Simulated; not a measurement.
Polarisability of the actinium ion Ac3+, [Rn], at imaginary frequency. Method: scalar-relativistic Kohn-Sham, LB94 model potential, spin-polarised, spherical densities, finite nucleus; Fermi nuclear charge, rms radius 5.6697 fm; computed with a radial shooting solver on a logarithmic mesh with Libxc functionals. Response by self-consistent Sternheimer equations with the Hartree and adiabatic LDA kernel, the relativistic mass of each level held fixed and spin-orbit coupling left out.

w (hartree),alpha1(iw) (bohr^3),alpha2(iw) (bohr^5)
0.00266,10.04,41.82
0.0143,10.03,41.81
0.0360,10.02,41.77
0.0697,9.983,41.62
0.118,9.884,41.24
0.186,9.668,40.43
0.280,9.240,38.82
0.413,8.470,35.91
0.605,7.240,31.23
0.892,5.580,24.71
1.35,3.780,17.13
2.12,2.236,9.959
3.59,1.132,4.607
6.94,0.4364,1.550
17.5,0.1027,0.2891

Static values: alpha1 = 10.04 bohr^3 (1.487 angstrom^3; uncoupled 17.06), alpha2 = 41.82 bohr^5, alpha3 = 318.1 bohr^7. C6 = 79.60, C8 = 1703, triple-dipole C9 = 570.5 atomic units. One-pole (London) frequency 4 C6 / (3 alpha1^2) = 1.054 hartree, against 1.752 for minus the highest occupied eigenvalue.

The run behind this took 1.7 s on one thread (processor not recorded).
